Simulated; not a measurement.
One change: `C=N[SiH](N)[SiH3]` becomes `N[SiH]([SiH3])Br`.

PBE0-D4/def2-TZVP geometries, multiplicity 1. Each molecule was computed in one conformer, which needn't be the lowest.

Scalar relativity is left out up to krypton.

| property | `C=N[SiH](N)[SiH3]` |
| --- | --- |
| HOMO energy (ωB97M-V/def2-TZVPP) / eV | -9.35 |
| HOMO energy (PBE0/def2-TZVPP) / eV | -7.00 |
| HOMO–LUMO gap (PBE/def2-TZVPP) / eV | 3.59 |
| HOMO–LUMO gap (PBE0/def2-TZVPP) / eV | 6.05 |
| LUMO energy (ωB97M-V/def2-TZVPP) / eV | 1.17 |
| size of the dipole moment (PBE/def2-TZVPP) / D | 1.48 |

(1) Give the same properties after the change, and the shifts. (Estimate.)

Answers

(1) The calculation gave: 
```json
{"property": "HOMO energy (ωB97M-V/def2-TZVPP) / eV", "`N[SiH]([SiH3])Br`": "-9.83", "shift": "-0.48"}
{"property": "HOMO energy (PBE0/def2-TZVPP) / eV", "`N[SiH]([SiH3])Br`": "-7.74", "shift": "-0.74"}
{"property": "HOMO–LUMO gap (PBE/def2-TZVPP) / eV", "`N[SiH]([SiH3])Br`": "5.38", "shift": "1.79"}
{"property": "HOMO–LUMO gap (PBE0/def2-TZVPP) / eV", "`N[SiH]([SiH3])Br`": "7.45", "shift": "1.40"}
{"property": "LUMO energy (ωB97M-V/def2-TZVPP) / eV", "`N[SiH]([SiH3])Br`": "1.38", "shift": "0.21"}
{"property": "size of the dipole moment (PBE/def2-TZVPP) / D", "`N[SiH]([SiH3])Br`": "2.07", "shift": "0.59"}
```

With PBE0 the HOMO falls by 0.74 eV and the LUMO rises by 0.66 eV, so the gap widens by about 1.40 eV. PBE moves the HOMO by -0.89 eV and ωB97M-V by -0.48 eV. Dipoles are sizes alone; their direction can turn.

Spin–orbit coupling is left out; it splits and shifts lone-pair levels of the heavy atoms by tenths of an eV.

Positive LUMOs are unbound, so they and the gaps depend on the basis.

Wall times of runs on species here (10 to 13 atoms): PBE0-D4/def2-TZVPP single point (2 runs), 2.9 to 4.2 s each; B97M-V/def2-TZVPP single point, 6.5 s; wB97M-V/def2-TZVPP single point (2 runs), 8.5 to 15 s each; PBE0-D4/def2-TZVP relaxation (2 runs), 24 to 46 s each; PBE0-D4/def2-TZVP vibrational analysis, 2.1 min. They ran on 4 threads of Arm Neoverse V1 or Intel Xeon at 2.8 GHz. The hosts were shared, so the times are rough. The program was a development build.
